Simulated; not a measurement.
Au(CO)(SH) (CHAuOS). Charge 0, multiplicity 3. Geometry PBE-D4/def2-TZVP, that of the neutral singlet; atoms count from 1.

```xyz
5

Au    0.123   -0.023   -0.226
C     1.248    1.189    0.734
O     1.909    1.914    1.325
S    -1.178   -1.460   -1.407
H    -2.102   -1.620   -0.426
```

In the def2 sets Au takes a core potential; there is no spin–orbit coupling. At PBE0-D4/def2-TZVP a singlet of charge 0 lies 3.66 eV below the triplet at the same geometry.

**Question.** Estimate the Mulliken populations from the PBE0/def2-TZVP orbitals of the program.

**Answer.** 
| atom | charge (e) | spin (α − β) | d electrons |
| --- | --- | --- | --- |
| Au1 | 0.15 | 0.37 | 9.35 |
| C2 | -0.17 | 0.50 | – |
| O3 | -0.11 | 0.20 | – |
| S4 | -0.08 | 0.93 | – |
| H5 | 0.21 | 0.01 | – |
Mulliken values and Mayer orders depend strongly on the basis.

**Question.** Where does the spin sit?

**Answer.** Summed by element: Au 0.37, C 0.50, O 0.20, S 0.93, H 0.01, of 2 unpaired in all. Largest on single atoms: S4 0.93, C2 0.50, Au1 0.37.

**Question.** And the Mayer bond orders between bonded heavy atoms (over 0.3)?

**Answer.** Au1–C2 1.18 (1.91 Å); Au1–S4 0.96 (2.27 Å); C2–O3 2.21 (1.15 Å).
